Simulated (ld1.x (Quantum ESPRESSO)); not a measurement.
## Which change was made? (Fm, TM)

| Quantity | Value |
| --- | --- |
| Element | fermium (Fm) |
| Generator | ld1.x (Quantum ESPRESSO) 7.5 |
| Type | norm-conserving Troullier–Martins (Kleinman–Bylander form) |
| Functional | LDA (PZ) |
| Relativity | scalar-relativistic |
| Frozen core | [Xe] 4f14 5d10 6s2 |
| Valence charge | 20 |
| Reference configuration | 5f12 6p6 6d0 7s2 7p0 |
| Partial waves | 6p (bound): rc 1.40 bohr; 6d (bound, empty): rc 3.50 bohr; 5f (bound): rc 1.50 bohr; 7s (bound): rc 2.30 bohr |
| Local potential | the s channel |
| Core correction | none |

Cutoffs, loose and tight: the cutoffs (Ry, on a coarse ladder) from which the occupation-weighted sum of valence levels, in a spherical-Bessel basis at the reference potential, stays within 10 and 1 mRy of its value at 400 Ry. They do not see the model core or the augmentation charge, which bear on the density cutoff. Test errors are all-electron minus pseudo excitation energies from the reference, over the configurations 5f12 6p6 6d0 7s1 7p0; 5f12 6p6 6d0 7s0 7p0; 5f11 6p6 6d0 7s0 7p0; 5f11 6p6 6d1 7s1 7p0; 5f12 6p6 6d1 7s0 7p0; 5f13 6p6 6d0 7s0 7p0; 5f12 6p6 6d1 7s1 7p0 (two spin-polarised tests are not counted in the largest error); variants that change the core or the reference have their own tests. The largest error is taken over the tests solved by every variant that gives reliable tests at all, those not shown here included: 5f11 6p6 6d0 7s0 7p0; 5f12 6p6 6d0 7s0 7p0; 5f12 6p6 6d1 7s0 7p0; 5f12 6p6 6d1 7s1 7p0; 5f13 6p6 6d0 7s0 7p0.

The base gives: outcome: generated; cutoff, loose: 140 Ry; cutoff, tight: 230 Ry; bound ghosts: none; largest test error (meV): -487.

(1) After one change the result is: outcome: generated; cutoff, loose: 200 Ry; cutoff, tight: 300 Ry; bound ghosts: none; largest test error (meV): -236. Which change was it?
A. core [Xe] 4f14 5d10, valence charge 22; reference 5f11 6s2 6p6 6d1 7s2 7p0; waves now 6s (bound): rc 1.35 bohr; 6p (bound): rc 1.60 bohr; 6d (bound): rc 3.20 bohr; 5f (bound): rc 1.05 bohr; local potential all-electron potential smoothed inside 2.35 bohr (lloc = -2)
B. all radii scaled by about 1.23 (s 2.82, p 1.72, d 4.30, f 1.84 bohr)
C. reference 5f11.5 6p6 6d0.5 7s2 7p0

Answers

(1) A. The others give: all radii scaled by about 1.23 (s 2.82, p 1.72, d 4.30, f 1.84 bohr) → outcome: generated; cutoff, loose: 110 Ry; cutoff, tight: 180 Ry; bound ghosts: none; largest test error (meV): -532 | reference 5f11.5 6p6 6d0.5 7s2 7p0 → outcome: generated; cutoff, loose: 140 Ry; cutoff, tight: 230 Ry; bound ghosts: none; largest test error (meV): -1249.

Timing: 4 timed runs behind this took 3 to 4.7 s of wall time each, on one thread (processor not recorded).
